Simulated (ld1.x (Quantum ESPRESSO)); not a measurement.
## Logarithmic derivatives: astatine (At), PAW

```json
{
  "Element": "At (Z = 85)",
  "Generator": "ld1.x (Quantum ESPRESSO) 7.5",
  "Type": "PAW",
  "Functional": "LDA (PZ)",
  "Relativity": "scalar-relativistic",
  "Frozen core": "[Xe] 4f14",
  "Valence charge": "17",
  "Reference configuration": "5d10 6s1.75 6p5.25",
  "Partial waves": "6s (bound): rcut 1.55, rcutus 1.85 bohr; 6s channel at 2.7 Ry: rcut 1.55, rcutus 1.85 bohr; 6p (bound): rcut 2.10, rcutus 2.50 bohr; 6p channel at 1.1 Ry: rcut 2.10, rcutus 2.50 bohr; 5d (bound): rcut 1.35, rcutus 1.70 bohr; 5d channel at 2.2 Ry: rcut 1.35, rcutus 1.70 bohr",
  "Local potential": "all-electron potential smoothed inside 1.45 bohr (lloc = -2)",
  "Core correction": "Bessel-smoothed model core inside 1.20 bohr",
  "Augmentation charge": "BESSEL, radius 0.95 bohr"
}
```

The phase is arctan(r·u′/u) with u = r·R(r), unwrapped; energies in Ry, scanned from -5 to 5 Ry. A pole is an energy at which the radial function vanishes at the test radius. The pseudo phase is shifted by a multiple of π to meet the all-electron one at the reference energy, and phase errors are pseudo minus all-electron; the curves can meet again beyond the range given. Levels narrower than the energy grid can be missing from the lists of poles.

Problem. For each channel, where are the poles, and over which energies does the pseudopotential scatter like the atom?

Solution.

```
channel  radius (bohr)  reference energy (Ry)  poles, all-electron  poles, pseudo  unbroken range about the reference energy with phases within 0.05 rad  phase error 1 Ry above the reference energy (rad)
      s           2.69                  -1.46                -0.76    -0.76, 3.93                                                              below 3.9                                             -0.000
      p           2.69                  -0.52                 0.98     0.98, 4.54                                                              below 3.5                                             -0.000
      d           2.69                  -2.95          -2.90, 3.63    -2.90, 3.63                                                        the whole range                                             -0.000
```

Phases in the p channel:

```tsv
E (Ry)	all-electron	pseudo
-5.00	1.385	1.385
-4.48	1.371	1.371
-3.96	1.354	1.353
-3.44	1.331	1.330
-2.92	1.298	1.298
-2.40	1.248	1.248
-1.88	1.160	1.160
-1.36	0.956	0.955
-0.84	0.204	0.204
-0.32	-1.041	-1.041
0.20	-1.397	-1.397
0.72	-1.530	-1.530
1.24	-1.605	-1.605
1.76	-1.663	-1.663
2.28	-1.718	-1.719
2.80	-1.782	-1.788
3.32	-1.876	-1.905
3.84	-2.051	-2.295
4.36	-2.511	-4.462
4.88	-3.599	-5.001
```

The calculation behind this took 3 s (wall time) on one thread (processor not recorded).
